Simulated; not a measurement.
Reactions of CH$_{9}$NOSi$_{2}$, SMILES `N[SiH2][SiH2]CO`.

Program: an electronic-structure code. Geometries: PBE0-D4/def2-TZVP. ΔE: electronic, gas phase. CBS: MP2 limit from def2 TZ/QZ plus the TZ coupled-cluster correction, frozen cores. This one scheme is used for every species. DFT in def2-TZVPP. B3LYP here is the variant with VWN-RPA as its local correlation; programs differ in this. For Br, Se outer-core shells are correlated without core-valence functions, which leaves a few kJ/mol of doubt a bond. Scalar relativity is left out up to krypton. Each species was taken in one conformer, which may not be the lowest.

```json
{"reaction": "`N[SiH2][SiH2]CO` → `OC([SiH3])N[SiH3]`", "B3LYP-D4 (kJ/mol)": "35", "PBE0-D4 (kJ/mol)": "45", "ωB97M-V (kJ/mol)": "32", "B2PLYP (kJ/mol)": "34"}
{"reaction": "`N[SiH2][SiH2]CO` + `N[SiH](Cl)Br` → `N[SiH2][SiH2]Cl` + `N[SiH](Br)CO`", "B3LYP-D4 (kJ/mol)": "-15", "PBE0-D4 (kJ/mol)": "-13", "ωB97M-V (kJ/mol)": "-15", "B2PLYP (kJ/mol)": "-13"}
{"reaction": "`N[SiH2][SiH2]CO` + `COC=N` → `N=C[SiH2][SiH2]N` + `COCO`", "B3LYP-D4 (kJ/mol)": "23", "PBE0-D4 (kJ/mol)": "27", "ωB97M-V (kJ/mol)": "22", "B2PLYP (kJ/mol)": "24"}
{"reaction": "`N[SiH2][SiH2]CO` + HCl → `OC[SiH2]Cl` + `N[SiH3]`", "B3LYP-D4 (kJ/mol)": "-107", "PBE0-D4 (kJ/mol)": "-99", "ωB97M-V (kJ/mol)": "-115", "B2PLYP (kJ/mol)": "-114"}
{"reaction": "`N[SiH2][SiH2]CO` + CH₃SH → `CS[SiH2][SiH2]N` + CH₃OH", "B3LYP-D4 (kJ/mol)": "-83", "PBE0-D4 (kJ/mol)": "-85", "ωB97M-V (kJ/mol)": "-81", "B2PLYP (kJ/mol)": "-79"}
{"reaction": "`N[SiH2][SiH2]CO` → `CO[SiH](N)[SiH3]`", "B3LYP-D4 (kJ/mol)": "-134", "PBE0-D4 (kJ/mol)": "-124", "ωB97M-V (kJ/mol)": "-132", "B2PLYP (kJ/mol)": "-134"}
{"reaction": "`N[SiH2][SiH2]CO` + `O[SiH](F)[SeH]` → `OC[SiH2][SeH]` + `N[SiH2][SiH](O)F`", "B3LYP-D4 (kJ/mol)": "13", "PBE0-D4 (kJ/mol)": "15", "ωB97M-V (kJ/mol)": "13", "B2PLYP (kJ/mol)": "14"}
{"reaction": "`N[SiH2][SiH2]CO` + `FC(F)(F)[SeH]` → `N[SiH2][SiH2][SeH]` + `OCC(F)(F)F`", "B3LYP-D4 (kJ/mol)": "-138", "PBE0-D4 (kJ/mol)": "-145", "ωB97M-V (kJ/mol)": "-142", "B2PLYP (kJ/mol)": "-141"}
{"reaction": "`N[SiH2][SiH2]CO` + `ClC1O[SiH2]1` → `OC[SiH2]Cl` + `N[SiH2]C1O[SiH2]1`", "B3LYP-D4 (kJ/mol)": "-166", "PBE0-D4 (kJ/mol)": "-159", "ωB97M-V (kJ/mol)": "-177", "B2PLYP (kJ/mol)": "-172"}
{"reaction": "`N[SiH2][SiH2]CO` + `CNBCl` → `CN[SiH2][SiH2]N` + `OCBCl`", "B3LYP-D4 (kJ/mol)": "78", "PBE0-D4 (kJ/mol)": "79", "ωB97M-V (kJ/mol)": "77", "B2PLYP (kJ/mol)": "81"}
```

(1) Give the CCSD(T)/CBS values in the same order. (Best estimate.)

Largest T1 diagnostic: 0.014, for `ClC1O[SiH2]1`.

Results:

(1) The calculation gave: 37, -14, 18, -109, -85, -132, 13, -148, -176, 78 kJ/mol.

Wall times of runs on species here (2 to 15 atoms): PBE0-D4/def2-TZVPP single point (26 runs), 0.2 to 12 s each on 2 to 4 threads, plus one NVIDIA H100 GPU for 3 of the runs; B3LYP-D4/def2-TZVPP single point (26 runs), 0.25 to 15 s each on 2 to 4 threads, plus one NVIDIA H100 GPU for 3 of the runs; B97M-V/def2-TZVPP single point (16 runs), 0.7 to 17 s each on 2 to 4 threads; PBE0-D4/def2-TZVP relaxation (26 runs), 0.65 s to 2.4 min each on 2 to 4 threads, plus one NVIDIA H100 GPU for 4 of the runs; CCSD(T)/def2-TZVPP single point (26 runs), 0.25 s to 16 min each on 2 to 4 threads, plus one NVIDIA H100 GPU for 5 of the runs; PBE0-D4/def2-TZVP vibrational analysis (16 runs), 1.5 s to 10 min each on 2 to 4 threads. They ran on various AMD EPYC, Arm Neoverse and Intel Xeon processors (where recorded). Some hosts and some GPUs were shared, and the program was a development build.
